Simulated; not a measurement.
The numbers below are computed, except where a source is named.
The nuclear charge of the berkelium ion Bk+ is varied continuously with 96 electrons held in [Rn] 5f9 7s1. Code: a radial shooting solver on a logarithmic mesh with Libxc functionals. Model: Dirac Kohn-Sham, BLYP, spin-unpolarised, spherical densities, finite nucleus; open shells fill j = l - 1/2 first; Fermi nuclear charge, rms radius 5.82 fm (estimated from 0.836 A^(1/3) + 0.57 fm). By the Hellmann-Feynman theorem dE/dZ = E(electron-nucleus)/Z, the electronic potential at the nucleus (averaged over a nucleus of fixed radius).

[
 {"Z": "96.2", "E (hartree)": "-31511.4176", "E(electron-nucleus)/Z (hartree)": "-854.554", "HOMO": "5f7/2", "e(HOMO) (eV)": "-0.491", "<r> HOMO (bohr)": "1.506"},
 {"Z": "96.3", "E (hartree)": "-31596.9555", "E(electron-nucleus)/Z (hartree)": "-856.204", "HOMO": "5f7/2", "e(HOMO) (eV)": "-1.318", "<r> HOMO (bohr)": "1.447"},
 {"Z": "96.4", "E (hartree)": "-31682.6583", "E(electron-nucleus)/Z (hartree)": "-857.853", "HOMO": "5f7/2", "e(HOMO) (eV)": "-2.242", "<r> HOMO (bohr)": "1.409"},
 {"Z": "96.5", "E (hartree)": "-31768.5260", "E(electron-nucleus)/Z (hartree)": "-859.502", "HOMO": "5f7/2", "e(HOMO) (eV)": "-3.234", "<r> HOMO (bohr)": "1.379"},
 {"Z": "96.6", "E (hartree)": "-31854.5588", "E(electron-nucleus)/Z (hartree)": "-861.153", "HOMO": "5f7/2", "e(HOMO) (eV)": "-4.283", "<r> HOMO (bohr)": "1.354"},
 {"Z": "96.7", "E (hartree)": "-31940.7568", "E(electron-nucleus)/Z (hartree)": "-862.806", "HOMO": "5f7/2", "e(HOMO) (eV)": "-5.379", "<r> HOMO (bohr)": "1.332"},
 {"Z": "96.8", "E (hartree)": "-32027.1201", "E(electron-nucleus)/Z (hartree)": "-864.460", "HOMO": "5f7/2", "e(HOMO) (eV)": "-6.519", "<r> HOMO (bohr)": "1.312"},
 {"Z": "96.9", "E (hartree)": "-32113.6489", "E(electron-nucleus)/Z (hartree)": "-866.117", "HOMO": "5f7/2", "e(HOMO) (eV)": "-7.698", "<r> HOMO (bohr)": "1.295"},
 {"Z": "97", "E (hartree)": "-32200.3434", "E(electron-nucleus)/Z (hartree)": "-867.775", "HOMO": "5f7/2", "e(HOMO) (eV)": "-8.913", "<r> HOMO (bohr)": "1.278"},
 {"Z": "97.1", "E (hartree)": "-32287.2039", "E(electron-nucleus)/Z (hartree)": "-869.435", "HOMO": "7s1/2", "e(HOMO) (eV)": "-10.007", "<r> HOMO (bohr)": "3.578"},
 {"Z": "97.2", "E (hartree)": "-32374.2306", "E(electron-nucleus)/Z (hartree)": "-871.098", "HOMO": "7s1/2", "e(HOMO) (eV)": "-10.748", "<r> HOMO (bohr)": "3.528"},
 {"Z": "97.3", "E (hartree)": "-32461.4236", "E(electron-nucleus)/Z (hartree)": "-872.763", "HOMO": "7s1/2", "e(HOMO) (eV)": "-11.503", "<r> HOMO (bohr)": "3.480"},
 {"Z": "97.4", "E (hartree)": "-32548.7832", "E(electron-nucleus)/Z (hartree)": "-874.430", "HOMO": "7s1/2", "e(HOMO) (eV)": "-12.273", "<r> HOMO (bohr)": "3.434"},
 {"Z": "97.5", "E (hartree)": "-32636.3097", "E(electron-nucleus)/Z (hartree)": "-876.100", "HOMO": "7s1/2", "e(HOMO) (eV)": "-13.056", "<r> HOMO (bohr)": "3.390"},
 {"Z": "97.6", "E (hartree)": "-32724.0034", "E(electron-nucleus)/Z (hartree)": "-877.773", "HOMO": "7s1/2", "e(HOMO) (eV)": "-13.854", "<r> HOMO (bohr)": "3.348"},
 {"Z": "97.7", "E (hartree)": "-32811.8643", "E(electron-nucleus)/Z (hartree)": "-879.448", "HOMO": "7s1/2", "e(HOMO) (eV)": "-14.664", "<r> HOMO (bohr)": "3.308"},
 {"Z": "97.8", "E (hartree)": "-32899.8929", "E(electron-nucleus)/Z (hartree)": "-881.125", "HOMO": "7s1/2", "e(HOMO) (eV)": "-15.488", "<r> HOMO (bohr)": "3.269"},
 {"Z": "97.9", "E (hartree)": "-32988.0894", "E(electron-nucleus)/Z (hartree)": "-882.805", "HOMO": "7s1/2", "e(HOMO) (eV)": "-16.324", "<r> HOMO (bohr)": "3.231"},
 {"Z": "98", "E (hartree)": "-33076.4541", "E(electron-nucleus)/Z (hartree)": "-884.488", "HOMO": "7s1/2", "e(HOMO) (eV)": "-17.173", "<r> HOMO (bohr)": "3.195"}
]

The central difference of E at Z = 97 is -867.775 hartree, to compare with the third column; the second derivative is -16.6 hartree. No converged solution with all levels bound was reached at Z = 96, 96.1.

Cost: 21 timed runs behind this (2 unconverged or failed) lasted 0.19 to 2.1 s of wall time each (median 0.23 s), on one thread (processor not recorded).
